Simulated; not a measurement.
All-electron atom: Ra45+ in [Kr] 4d7 (the NIST ground configuration). All-electron calculation, scalar-relativistic Kohn-Sham, r2SCAN, spin-polarised, spherical densities, finite nucleus; open shells are filled with parallel spins first (spin-orbit coupling, left out, can overturn this in heavy ions); meta-GGA in the generalised Kohn-Sham scheme; Fermi nuclear charge, rms radius 5.7211 fm. Program: a radial shooting solver on a logarithmic mesh with Libxc functionals.

Normalised radial functions P(r) = r R(r), r in bohr:

r,4p down,4d up
0.001319,0.0159,0.0001
0.001676,0.0234,0.0002
0.002131,0.0344,0.0004
0.002709,0.0504,0.0008
0.003444,0.0735,0.0014
0.004343,0.1054,0.0027
0.005521,0.1517,0.0050
0.007019,0.2158,0.0094
0.008923,0.3019,0.0175
0.01134,0.4126,0.0322
0.01442,0.5464,0.0583
0.01833,0.6928,0.1035
0.0233,0.8261,0.1787
0.02963,0.8998,0.2979
0.03766,0.8471,0.4735
0.04788,0.5973,0.7077
0.06086,0.1175,0.9741
0.07737,-0.5222,1.1974
0.09836,-1.0951,1.2442
0.125,-1.2530,0.9552
0.159,-0.7206,0.2466
0.2005,0.3693,-0.7167
0.2548,1.5443,-1.6258
0.324,2.0594,-1.9870
0.4118,1.6836,-1.6400
0.5236,0.8880,-0.9211
0.6656,0.2886,-0.3332
0.8461,0.0526,-0.0707
1.076,0.0047,-0.0077

4p down: eigenvalue -2703.7 eV, 2 radial nodes at r = 0.0638, 0.187 bohr, <r> = 0.335 bohr, 90 % of the charge inside 0.478 bohr. 4d up: eigenvalue -2405.7 eV, 1 radial node at r = 0.169 bohr, <r> = 0.334 bohr, 90 % of the charge inside 0.486 bohr.

Timing: the run behind this needed 0.21 s on one thread (processor not recorded).
